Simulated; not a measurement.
Species: the germanium ion Ge3+. Configuration: [Ar] 3d10 5s1 (not the ground configuration).

Calculated with a radial shooting solver on a logarithmic mesh with Libxc functionals: Dirac Kohn-Sham, LDA (Slater exchange, Perdew-Wang correlation), spin-unpolarised, spherical densities, point nucleus.

Energy parts (hartree):
| part | energy |
|---|---|
| total | -2092.92376 |
| kinetic | 2136.53409 |
| electron-nucleus | -5011.20349 |
| Hartree | 857.27847 |
| exchange-correlation | -75.53283 |

Orbitals (lengths in bohr, moments of r in powers of bohr; <r^-3> diverges for s and p1/2):
1s1/2: occ. 2; eigenvalue (hartree) -403.5047; small-component weight 1.34e-02
2s1/2: occ. 2; eigenvalue (hartree) -51.81639; small-component weight 2.59e-03
2p1/2: occ. 2; eigenvalue (hartree) -46.30995; small-component weight 2.58e-03
2p3/2: occ. 4; eigenvalue (hartree) -45.14062; <r^-3> 957.7; small-component weight 2.53e-03
3s1/2: occ. 2; eigenvalue (hartree) -7.67235; small-component weight 5.95e-04
3p1/2: occ. 2; eigenvalue (hartree) -5.85428; small-component weight 5.46e-04
3p3/2: occ. 4; eigenvalue (hartree) -5.69638; <r^-3> 130.3; small-component weight 5.32e-04
3d3/2: occ. 4; eigenvalue (hartree) -2.59431; <r^-3> 14.79; small-component weight 4.08e-04
3d5/2: occ. 6; eigenvalue (hartree) -2.57229; <r^-3> 14.37; small-component weight 4.04e-04
4s1/2: occ. 0; eigenvalue (hartree) -1.65567; small-component weight 1.01e-04
4p1/2: occ. 0; eigenvalue (hartree) -1.26110; small-component weight 7.90e-05
4p3/2: occ. 0; eigenvalue (hartree) -1.24468; <r^-3> 13.67; small-component weight 7.76e-05
4d3/2: occ. 0; eigenvalue (hartree) -0.72616; <r^-3> 1.068; small-component weight 4.35e-05
4d5/2: occ. 0; eigenvalue (hartree) -0.72459; <r^-3> 1.048; small-component weight 4.34e-05
5s1/2: occ. 1; eigenvalue (hartree) -0.70410; small-component weight 3.28e-05
4f5/2: occ. 0; eigenvalue (hartree) -0.41692; <r^-3> 0.02826; small-component weight 1.43e-05
4f7/2: occ. 0; eigenvalue (hartree) -0.41691; <r^-3> 0.02825; small-component weight 1.43e-05

The highest occupied level is 5s1/2 at -19.160 eV. The configuration is held as typed, so some empty levels lie below it. The density falls to 0.001 e/bohr^3 at r = 4.63 bohr. Summed over all electrons, <r^2> = 27.41 bohr^2, which gives a Langevin (diamagnetic) susceptibility term of -21.7 x 10^-6 cm^3/mol.

Time and hardware: the calculation behind this took 0.11 s of wall time on one thread (processor not recorded).
